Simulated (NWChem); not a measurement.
|  | SMILES | formula | geometry optimised at |
|---|---|---|---|
| A | FC1(F)OC1(F)F | C2F4O | B3LYP/6-31G* (spherical d) |
| B | O([SiH3])[Te]S | SiH4TeSO | PBE0/def2-SVP |
| C | [CH3][Cd][I] | CH3CdI | PBE0/def2-SVP |
| D | [NH2][Mg][OH] | MgNH3O | PBE0/def2-SVP |

Rank by dipole moment, lowest first, as NWChem gives it at CAM-B3LYP/def2-SVP; def2 core potentials past Kr. Flexible species stand in one conformer each, which need not be the lowest.

D (0.42 D), A (0.70 D), B (1.38 D), C (2.73 D)
